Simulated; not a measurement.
Am2+, 93 electrons, occupied as [Xe] 4f14 5d10 5f7 6s1 6p6 7p1 (not the ground configuration). All-electron calculation, scalar-relativistic Kohn-Sham, BP86, spin-polarised, spherical densities, point nucleus; open shells are filled with parallel spins first (spin-orbit coupling, left out, can overturn this in heavy ions). Program: a radial shooting solver on a logarithmic mesh with Libxc functionals.

Radial electron density D(r) = 4 pi r^2 rho(r):

r (bohr),D(r) (e/bohr),spin D(r)
0.0005305,11.68,0.00250
0.0006225,14.44,0.00308
0.0007305,17.80,0.00377
0.0008573,21.87,0.00461
0.001006,26.74,0.00559
0.001181,32.54,0.00674
0.001385,39.35,0.00805
0.001626,47.27,0.00954
0.001908,56.31,0.0112
0.002239,66.45,0.0129
0.002627,77.54,0.0146
0.003083,89.30,0.0163
0.003618,101.3,0.0176
0.004246,112.9,0.0185
0.004983,123.3,0.0186
0.005847,131.7,0.0178
0.006917,137.2,0.0157
0.008117,138.8,0.0126
0.009526,136.7,0.00870
0.01118,131.7,0.00481
0.01312,125.8,0.00217
0.01539,121.6,0.00236
0.01807,122.4,0.00677
0.0212,130.4,0.0158
0.02488,145.7,0.0277
0.02919,165.0,0.0383
0.03426,181.7,0.0413
0.0402,188.6,0.0323
0.04718,182.2,0.0137
0.05537,166.3,-0.000257
0.06497,152.0,0.0145
0.07625,150.7,0.0808
0.08948,164.3,0.206
0.105,180.0,0.380
0.1232,179.3,0.602
0.1446,156.0,0.900
0.1697,126.2,1.29
0.1991,113.6,1.65
0.2337,123.0,1.74
0.2742,133.5,1.35
0.3218,122.3,0.626
0.3777,91.15,0.113
0.4432,61.10,0.315
0.5201,46.80,1.32
0.6103,43.88,2.89
0.7162,40.58,4.67
0.8405,32.62,6.28
0.9863,23.60,7.21
1.167,16.82,7.00
1.369,12.75,5.68
1.607,9.373,3.81
1.886,6.085,2.11
2.213,3.329,0.997
2.597,1.570,0.500
3.047,0.7549,0.379
3.576,0.4778,0.379
4.196,0.3601,0.341
4.924,0.2378,0.235
5.779,0.1174,0.117
6.782,0.04049,0.0405
7.958,0.009508,0.00951
9.339,0.001479,0.00148
10.96,0.0001427,0.000143

D(r) has 4 maxima, at r = 0.00799, 0.0402, 0.114, 0.279 bohr, and minima at 0.0164, 0.0715, 0.199 bohr, inside which lie 1.83, 10.83, 30.19 electrons.

Run time: the calculation behind this took 0.49 s (wall time) on one thread (processor not recorded).
